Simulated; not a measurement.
Cost and result for the atomization energy of C2H8GeOSe (`C[O][GeH]([CH3])[SeH]`) (13 atoms, 12 bonds).

Z-matrix (Å, degrees):
```
C
O 1 1.406
H 1 1.098 2 112.2
H 1 1.097 2 111.9 3 122.1
H 1 1.092 2 108.0 3 -118.9
Ge 2 1.779 1 119.6 3 -65.1
Se 6 2.363 2 110.3 1 -56.8
C 6 1.945 2 110.2 1 64.5
H 6 1.533 2 103.4 1 -171.9
H 7 1.468 6 92.6 2 95.1
H 8 1.091 6 110.3 2 -63.9
H 8 1.090 6 109.8 2 176.1
H 8 1.091 6 109.5 2 56.0
```

The species carries charge 0 and has multiplicity 1. Correlated methods include outer-core shells of Ge, Se, which these sets cover unevenly. Scalar relativity is left out up to krypton. Geometry: relaxed with PBE0-D4/def2-TZVP. It is one conformer, not always the lowest. Program: an electronic-structure code. All runs use 2 threads of an AMD EPYC 7R13 on a shared host and a share of an NVIDIA H100 80 GB. Times are those of one run each, without the atoms' runs, and a repeat can differ threefold. Electronic energies, without spin–orbit coupling; frozen cores. CCSD(T)/CBS adds CCSD(T) − MP2 in def2-TZVPP to the MP2 limit, and its time is that of the two runs behind it. T1 = 0.011. With those shells the extrapolation isn't a true limit. B3LYP takes the VWN-RPA correlation (the form of Gaussian; ORCA's B3LYP/G).

CCSD(T)/CBS is a level of theory with its own doubt, some kJ/mol a heavy atom from the limit and from the frozen cores, so smaller differences don't rank the functionals.

| level | functions | wall time |
| --- | --- | --- |
| PBE-D4/def2-TZVPP (with forces) | 301 | 12 s |
| B2PLYP/def2-TZVPP | 301 | 12 s |
| B3LYP-D4/def2-TZVPP (with forces) | 301 | 13 s |
| r2SCAN-D4/def2-TZVPP (with forces) | 301 | 13 s |
| ωB97X-V/def2-TZVPP | 301 | 14 s |
| ωB97M-V/def2-TZVPP (with forces) | 301 | 14 s |
| PBE0-D4/def2-TZVPP | 301 | 15 s |
| MP2/def2-QZVPP | 589 | 16 s |
| CCSD(T)/def2-TZVPP | 301 | 23 s |
| CCSD(T)/CBS(def2) | – | 38 s |

Task: What atomization energy does each give, and how far from CCSD(T)/CBS? (Best estimate.)

Result: the program gave:
```tsv
level	atomization (kcal/mol)	difference from CCSD(T)/CBS	per bond
PBE-D4/def2-TZVPP (with forces)	1085.0	9.1	0.8
B2PLYP/def2-TZVPP	1057.9	-18.0	-1.5
B3LYP-D4/def2-TZVPP (with forces)	1068.3	-7.6	-0.6
r2SCAN-D4/def2-TZVPP (with forces)	1074.7	-1.2	-0.1
ωB97X-V/def2-TZVPP	1075.1	-0.8	-0.1
ωB97M-V/def2-TZVPP (with forces)	1068.9	-7.0	-0.6
PBE0-D4/def2-TZVPP	1069.1	-6.8	-0.6
MP2/def2-QZVPP	1074.9	-1.0	-0.1
CCSD(T)/def2-TZVPP	1051.4	-24.5	-2.0
CCSD(T)/CBS(def2)	1075.9	0.0	0.0
```

In def2-TZVPP, CCSD(T) changes the Hartree–Fock value by +277.3 kcal/mol (the triples alone add +15.5 kcal/mol) and MP2 changes it by +286.6 kcal/mol; breaking electron pairs costs correlation energy, which Hartree–Fock lacks. The D4 term adds +11.6 kcal/mol with B3LYP and +6.2 kcal/mol with PBE0; it sums over pairs of atoms, weighted by their polarisabilities, and B3LYP, whose exchange is more repulsive, gets the larger term. From PBE to PBE0 (25 % exact exchange), in def2-TZVPP and without D4, the atomization energy moves by −15.0 kcal/mol: exact exchange takes away binding that semilocal exchange gives to molecules.

For some Ge, Se and Sn compounds the MP2-based and the directly extrapolated limit differ by 10 to 25 kJ/mol.
